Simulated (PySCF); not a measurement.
Input for PySCF:
```python
from pyscf import gto, scf, dft

mol = gto.M(
    atom='''
F     1.520467   -0.630705    0.067222
S     0.173963    0.258353    0.003013
F    -1.279925    1.049669    0.037652
F    -0.659592   -1.078470   -0.044756
''',
    basis='def2-svp',
    charge=0,
    spin=1,
    verbose=4,
)

mf = dft.UKS(mol)
mf.xc = 'tpss'
mf.kernel()
g = mf.nuc_grad_method()
grad = g.kernel()
```

Q: Predict the number of basis functions from TPSS/def2-SVP, gradient in PySCF.

A: 60

Q: What HOMO energy does TPSS/def2-SVP, gradient give?

A: -6.68 eV

Q: What <S^2> does TPSS/def2-SVP, gradient give?

A: 0.754

Q: Estimate the total energy that TPSS/def2-SVP, gradient returns for this input.

A: -697.2950 Eh

Q: Estimate the nuclear repulsion energy that TPSS/def2-SVP, gradient returns for this input.

A: 193.2439 Eh

These values belong to the state on which the SCF converged, which isn't shown to be the lowest.

Q: Roughly what does it cost on one core?

A: about 17 core-seconds (a rough figure).
